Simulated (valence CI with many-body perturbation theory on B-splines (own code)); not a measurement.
Results of a calculation; reference values are marked as such.
## Ladder of approximations for Sg99+

Level of theory: valence CI with perturbative core correlation (CI+MBPT): five valence electrons over a frozen Dirac-Fock core [He], a basis of 9 s, 9 p, 8 d, 6 f, 3 g, 1 h functions for each j, with the one-electron correlation potential Σ1, the two-electron term Σ2, the three-electron term Σ3, Breit, model QED; selected CI, second order for the rest (own B-spline code, finite nucleus).

The last digits are not significant, and no measured levels were compared; by estimate large intervals hold to a few tenths of a per cent, small ones and those within an open d or f shell to about a per cent. Among the levels kept, up to 1500 cm⁻¹ of a level comes from second order outside the variational space, and about a tenth of that is noise between levels of different J, which matters for small intervals.

Each rung adds one term. CI alone is the Dirac-Coulomb CI over the frozen core; QED comes last and gives the full result, which names the levels. Energies are above (2s^2 2p1/2^2 2p3/2) J=3/2 on the same rung, in Ry.

Levels are named by their leading jj configuration (3d3/2^4 stands for four electrons in 3d with j = 3/2), which in mixed levels can hold well under half, so a name can repeat and another be missing. Letters in brackets count levels of one name in rising energy.

```csv
Level,CI alone
(2s^2 2p1/2 2p3/2^2) J=3/2,610.1
(2s^2 2p1/2 2p3/2^2) J=5/2,613.5
(2s^2 2p1/2 2p3/2^2) J=1/2,618.1
(2s 2p1/2^2 2p3/2^2) J=5/2,656.6
(2s 2p1/2^2 2p3/2^2) J=1/2,667.6
(2s 2p1/2^2 2p3/2^2) J=3/2,669.1
(2s^2 2p3/2^3) J=3/2,1231.7
(2s 2p1/2 2p3/2^3) J=3/2 [a],1270.0
(2s 2p1/2 2p3/2^3) J=5/2,1275.7
(2s 2p1/2 2p3/2^3) J=3/2 [b],1284.0
(2s 2p1/2 2p3/2^3) J=1/2,1282.9
(2s^2 2p1/2^2 3s) J=1/2,1278.7
(2s^2 2p1/2^2 3p1/2) J=1/2,1292.3
(2p1/2^2 2p3/2^3) J=3/2,1332.9
(2s^2 2p1/2^2 3p3/2) J=3/2,1473.2
(2s^2 2p1/2^2 3d3/2) J=3/2,1483.4
```

Question: What do these energies become with core correlation, Breit and QED?

Answer: (2s^2 2p1/2 2p3/2^2) J=3/2 602.5 (-7.59); (2s^2 2p1/2 2p3/2^2) J=5/2 603.6 (-9.88); (2s^2 2p1/2 2p3/2^2) J=1/2 611.2 (-6.90); (2s 2p1/2^2 2p3/2^2) J=5/2 647.7 (-8.80); (2s 2p1/2^2 2p3/2^2) J=1/2 661.3 (-6.25); (2s 2p1/2^2 2p3/2^2) J=3/2 661.5 (-7.58); (2s^2 2p3/2^3) J=3/2 1217.3 (-14.45); (2s 2p1/2 2p3/2^3) J=3/2 [a] 1255.3 (-14.68); (2s 2p1/2 2p3/2^3) J=5/2 1258.2 (-17.46); (2s 2p1/2 2p3/2^3) J=3/2 [b] 1268.1 (-15.84); (2s 2p1/2 2p3/2^3) J=1/2 1268.3 (-14.67); (2s^2 2p1/2^2 3s) J=1/2 1278.1 (-0.56); (2s^2 2p1/2^2 3p1/2) J=1/2 1291.9 (-0.47); (2p1/2^2 2p3/2^3) J=3/2 1318.2 (-14.69); (2s^2 2p1/2^2 3p3/2) J=3/2 1470.6 (-2.62); (2s^2 2p1/2^2 3d3/2) J=3/2 1480.6 (-2.83).

Question: How does the ionisation energy move along the ladder, and which term matters most?

Answer: CI alone 36114, + Σ1 36114, + Σ2 36115, + Σ3 36114, + Breit 36077, + QED 36063 eV. The largest step is Breit, -37 eV. NIST lists 36100 ± 500 eV (theoretical).

The calculation behind this took 2.8 min (wall time) on one thread of Intel Xeon Platinum 8581C (Emerald Rapids). The host was shared, so the time is rough.
